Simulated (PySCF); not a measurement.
PySCF was given this input:
```python
from pyscf import gto, scf
from pyscf.geomopt import geometric_solver
from pyscf.hessian import thermo

mol = gto.M(
    atom='''
O     1.14716344    0.08937725   -0.41531717
B    -0.00000000    0.00000000    0.00000000
O    -1.14716344   -0.08937725    0.41531717
H     2.03631676    0.17672398   -0.75393105
H    -2.03631676   -0.17672398    0.75393105
''',
    basis='cc-pvdz',
    charge=1,
    verbose=3,
)

def method(m):
    mf = scf.RHF(m)
    return mf

conv, mol_eq = geometric_solver.kernel(method(mol), maxsteps=100, convergence_set='GAU_TIGHT')
print('optimisation converged:', conv)
print(mol_eq.tostring(format='xyz'))
mf = method(mol_eq)
mf.kernel()
hess = mf.Hessian().kernel()
freq = thermo.harmonic_analysis(mf.mol, hess)
print('frequencies / cm-1', freq['freq_wavenumber'].round(1))
th = thermo.thermo(mf, freq['freq_au'], 298.15, 101325)
thermo.dump_thermo(mf.mol, th)
```

What does this run give for the harmonic frequencies (imaginary ones negative), number of basis functions?


harmonic frequencies (imaginary ones negative): -293, 407, 502, 681, 710, 1115, 2159, 4009, 4032 cm⁻¹ (one imaginary mode: the optimisation kept the inversion symmetry of the starting geometry and converged on a saddle point, not a minimum)
number of basis functions: 52

Roughly what does it cost on one core?

around 30 core-seconds (rough).
